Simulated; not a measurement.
`C#CO[CH2][AlH][OH]` + CH₃OH → `CO[CH2][AlH][OH]` + `C#CO`  (substitution at a C–O bond)

Computed with an electronic-structure code on PBE0-D4/def2-TZVP structures; ΔE is electronic, products minus reactants. CCSD(T)/CBS is the MP2 limit (def2-TZVPP, def2-QZVPP) plus CCSD(T) − MP2 in def2-TZVPP, frozen cores. This one scheme is used for every species. Functionals use def2-TZVPP. Each species was taken in one conformer, which may not be the lowest.

`C#CO[CH2][AlH][OH]`:

Cartesian coordinates in Å:
```
C -1.516 -0.741 -0.857
C -0.589 -1.353 -0.365
O 0.475 -1.785 0.178
C 1.326 -0.551 0.384
Al 0.102 0.944 -0.269
O -0.676 1.919 0.892
H -2.408 -0.401 -1.328
H 2.235 -0.735 -0.190
H 1.578 -0.563 1.446
H 0.352 1.622 -1.674
H -0.878 1.643 1.784
```

CH₃OH:

Z-matrix (Å, degrees):
```
C
O 1 1.409
H 1 1.097 2 112.4
H 1 1.090 2 107.0 3 -118.5
H 1 1.097 2 112.4 3 123.0
H 2 0.959 1 108.5 3 -61.6
```

`CO[CH2][AlH][OH]`:

Cartesian coordinates in Å:
```
C -1.181 0.360 -1.098
O -1.158 0.447 0.295
C -0.431 -0.625 0.882
Al 1.533 -0.411 0.680
O 2.138 1.097 0.190
H -1.730 1.221 -1.479
H -1.678 -0.560 -1.439
H -0.164 0.374 -1.527
H -0.807 -1.593 0.512
H -0.677 -0.612 1.951
H 2.601 -1.533 1.005
H 1.553 1.837 0.026
```

`C#CO`:

```xyz
5

C     0.615   -0.899   -0.227
C    -0.074    0.002    0.159
O    -0.831    0.942    0.644
H     1.227   -1.695   -0.575
H    -0.937    1.651   -0.001
```

CCSD(T)/CBS gives +0.34 eV.

**Question.** Another level gave +0.32 eV. Which?
A. r2SCAN/def2-TZVPP
B. BLYP/def2-TZVPP
C. CAM-B3LYP-D4/def2-TZVPP
D. ωB97X-V/def2-TZVPP

**Answer.** D. ωB97X-V 0.32, BLYP 0.20, r2SCAN 0.38, CAM-B3LYP-D4 0.24 eV.

Largest T1 diagnostic among the species: 0.014.

Leaving LDA and LC-ωPBE aside and taking each functional with its dispersion term where it has one, the values, not all of them listed here, spread over 0.14 eV, from BLYP-D4 to r2SCAN-D4. The D4 term adds +0.03 eV with B3LYP and +0.02 eV with PBE0; it sums over pairs of atoms, weighted by their polarisabilities, and B3LYP, whose exchange is more repulsive, gets the larger term. From BLYP to BHLYP (50 % exact exchange), in def2-TZVPP and without D4, ΔE moves by +0.05 eV.

B3LYP here is the variant with VWN-RPA as its local correlation; programs differ in this.

CCSD(T)/CBS has its own doubt, a few kJ/mol and more with outer-core shells, so smaller differences from it don't rank the levels.

Wall-clock times of runs on species here (5 to 12 atoms): BLYP-D4/def2-TZVPP single point (4 runs), 0.4 to 2 s each; CAM-B3LYP-D4/def2-TZVPP single point (4 runs), 0.55 to 3.1 s each; B3LYP-D4/def2-TZVPP single point (4 runs), 0.65 to 4.2 s each; PBE0-D4/def2-TZVP relaxation (4 runs), 3.5 to 46 s each; CCSD(T)/def2-TZVPP single point (4 runs), 2.7 s to 2.8 min each; PBE0-D4/def2-TZVP vibrational analysis (4 runs), 10 s to 2.5 min each. They ran on 2 to 4 threads of Arm Neoverse V2 or Intel Xeon Platinum 8581C (where recorded). Some hosts were shared, so the times are rough. The program was a development build.
